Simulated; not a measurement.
Reactions of B2ClH4NO, SMILES `BOB(N)Cl`.

Gas-phase electronic energies from the program, PBE0-D4/def2-TZVP geometries. CCSD(T)/CBS is the MP2 limit (def2-TZVPP, def2-QZVPP) plus CCSD(T) − MP2 in def2-TZVPP, frozen cores. This one scheme is used for every species. DFT in def2-TZVPP. For Br, Ga, Ge outer-core shells are correlated without core-valence functions, which leaves a few kJ/mol of doubt a bond. Scalar relativity is left out up to krypton. Each species was taken in one conformer, which may not be the lowest.

```csv
reaction,CCSD(T)/CBS(def2) (eV)
`BOB(N)Cl` + `[OH][GeH3]` → `NB(Cl)[O][GeH3]` + `BO`,-0.23
`BOB(N)Cl` + `CC(N)O` → `BNC(C)O` + `NB(O)Cl`,?
`BOB(N)Cl` + `[SH][GaH2]` → `NB(S)Cl` + `B[O][GaH2]`,?
`BOB(N)Cl` + `C=C[NH][GeH3]` → `B[N]([GeH3])C=C` + `NB(O)Cl`,-0.31
`BOB(N)Cl` + `[GaH2][Br]` → `NB(Cl)Br` + `B[O][GaH2]`,1.05
`BOB(N)Cl` + `SC[NH][GeH3]` → `BNCS` + `NB(Cl)[O][GeH3]`,?
`BOB(N)Cl` + `C[SiH](C)C` → `CB(N)Cl` + `BO[SiH](C)C`,-0.13
`BOB(N)Cl` + `NCCN` → `BNCCN` + `NB(O)Cl`,-0.44
`BOB(N)Cl` + HBr → `NB(Cl)Br` + `BO`,0.22
`BOB(N)Cl` + `O[SiH2][GeH3]` → `NB(O)Cl` + `BO[SiH2][GeH3]`,-0.21
```

(1) Fill in the missing values. (Best estimate.)

Largest T1 diagnostic: 0.016, for `B[O][GaH2]`.

Answers

(1) The calculation gave: `BOB(N)Cl` + `CC(N)O` → `BNC(C)O` + `NB(O)Cl`: -0.35 eV; `BOB(N)Cl` + `[SH][GaH2]` → `NB(S)Cl` + `B[O][GaH2]`: +0.86 eV; `BOB(N)Cl` + `SC[NH][GeH3]` → `BNCS` + `NB(Cl)[O][GeH3]`: -0.45 eV.

Wall times of runs on species here (2 to 14 atoms): PBE0-D4/def2-TZVPP single point (24 runs), 0.4 to 9 s each on 2 to 4 threads, plus one NVIDIA H100 GPU for one of the runs; PBE0-D4/def2-TZVP vibrational analysis (18 runs), 3.5 s to 4.1 min each on 2 to 4 threads. They ran on various AMD EPYC, Arm Neoverse and Intel Xeon processors (where recorded). Some hosts and some GPUs were shared, so the times are rough. The program was a development build.
